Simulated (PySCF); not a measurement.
All values below come from PBE0-D3(BJ)/def2-TZVP (PySCF). All species are isolated molecules in the gas phase. One relaxed conformer stands for a flexible species; it need not be the lowest. Delta-SCF ions had no search for a lower state. 

Reference species (SMILES): `C(/[SiH3])=C/C` (neutral, multiplicity 1).

```yaml
vertical ionisation energy (Delta-SCF): 9.53 eV
HOMO–LUMO gap: 7.10 eV
```

Changed species: `[SiH3]CC=C` (C–C–C–Si torsion 106°).

Question: What does the change do to the vertical ionisation energy (Delta-SCF) and HOMO–LUMO gap?

Answer: the vertical ionisation energy (Delta-SCF) falls by 0.29 eV, to 9.24 eV; the HOMO–LUMO gap rises by 0.22 eV, to 7.32 eV.
